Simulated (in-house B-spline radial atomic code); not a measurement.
A calculation on Sg2+: its settings, and results tabulated from the run. Method: scalar-relativistic (X2C) revTPSS, spin-polarised, spherical fractional occupations, Fermi nucleus of rms radius 5.96664 fm. Calculated with an all-electron radial atomic-structure program (B-spline basis).

Command:
```bash
python run_scf.py task.json out
```
Settings (nuclear radius in fm, mass in u):
```
Z                106
configuration    [Rn] 5f14 6d3 7s1
hamiltonian      x2c
method           revtpss,revtpss
spin_polarised   True
nucleus          fermi
rms_radius       5.96664
atomic_mass      269.12849
speed_of_light   137.035999084
```

Output (hartree, bohr):
```
 radial grid: 80 intervals, B-splines of order 8, outer radius 60 bohr

 iter        energy (Eh)    residual
    1      -40526.882352    1.65e-01
    2      -40526.887901    2.57e-03
    3      -40526.887963    7.92e-04
    4      -40526.887967    3.60e-04
    5      -40526.887967    1.11e-04
    6      -40526.887967    8.83e-05
    7      -40526.887967    1.55e-05
    8      -40526.887967    8.60e-06
    9      -40526.887967    1.88e-06
   10      -40526.887967    7.12e-07

 total energy                    -40526.88797
 kinetic                           54727.2166
 electron-nucleus                -109356.5060
 Hartree                           14738.3935
 exchange-correlation               -635.9921

 orbital      occ     eigenvalue          <r>       <r^2>       <1/r>       r_max
 1s up      1.000     -6057.9345   0.00983912 0.000144966     198.867    0.004932
 1s down    1.000     -6057.9336   0.00983912 0.000144966     198.867    0.004932
 2s up      1.000     -1200.1278    0.0443762  0.00241412     48.9801     0.03786
 2s down    1.000     -1200.1250    0.0443762  0.00241412     48.9802     0.03785
 2p up      3.000      -948.6377    0.0435373  0.00235064     30.2664     0.03317
 2p down    3.000      -948.6352    0.0435373  0.00235063     30.2665     0.03317
 3s up      1.000      -316.9325     0.117494   0.0159863     16.6778      0.1096
 3s down    1.000      -316.9317     0.117494   0.0159863     16.6777      0.1096
 3p up      3.000      -248.9708     0.124559   0.0181472     11.8325      0.1152
 3p down    3.000      -248.9700     0.124558   0.0181471     11.8325      0.1152
 3d up      5.000      -197.3829     0.115815   0.0156754     10.3418     0.09558
 3d down    5.000      -197.3810     0.115815   0.0156754     10.3417     0.09558
 4s up      1.000       -87.9455     0.252821   0.0723791     6.91743      0.2431
 4s down    1.000       -87.9434     0.252822   0.0723795     6.91732      0.2431
 4p up      3.000       -65.7523      0.27737   0.0875597     5.28435      0.2653
 4p down    3.000       -65.7504     0.277368   0.0875583     5.28432      0.2653
 4d up      5.000       -46.3672     0.288678    0.095857     4.61934      0.2697
 4d down    5.000       -46.3647     0.288674   0.0958539     4.61937      0.2697
 5s up      1.000       -21.7969     0.507083    0.287791     3.09569      0.4891
 5s down    1.000       -21.7915     0.507118    0.287835     3.09548      0.4891
 5p up      3.000       -14.5089     0.576291    0.373032     2.44188      0.5492
 5p down    3.000       -14.5047     0.576351    0.373104      2.4415      0.5492
 4f up      7.000       -28.3847     0.276579   0.0884578     4.24566      0.2285
 4f down    7.000       -28.3823     0.276572   0.0884526     4.24574      0.2285
 5d up      5.000        -7.7341     0.662947    0.498826     2.02737      0.6116
 5d down    5.000        -7.7301     0.662785    0.498485     2.02754      0.6117
 6s up      1.000        -3.9802      1.08753     1.32065      1.2885       1.003
 6s down    1.000        -3.9560      1.08113     1.30397     1.29729       1.001
 6p up      3.000        -2.1987      1.36122     2.08122    0.961808       1.213
 6p down    3.000        -2.1399      1.34342      2.0258    0.976663       1.205
 5f up      7.000        -1.7469     0.866355    0.891846     1.51676      0.7047
 5f down    7.000        -1.7314     0.859112    0.873834     1.52578       0.704
 6d up      3.000        -0.7732      2.05482     4.84119      0.6166       1.695
 7s up      1.000        -0.8300      2.63192     7.71311    0.488027       2.381
```


One-electron X2C: radii and densities carry no picture-change correction, so inner-shell <1/r> comes out high (for 1s by about 2 % at Z = 33, 5 % at 54, 10 % at 75, 30 % at 118) and <r> low.

The calculation behind this took 0.53 s (wall time) on one thread (processor not recorded).
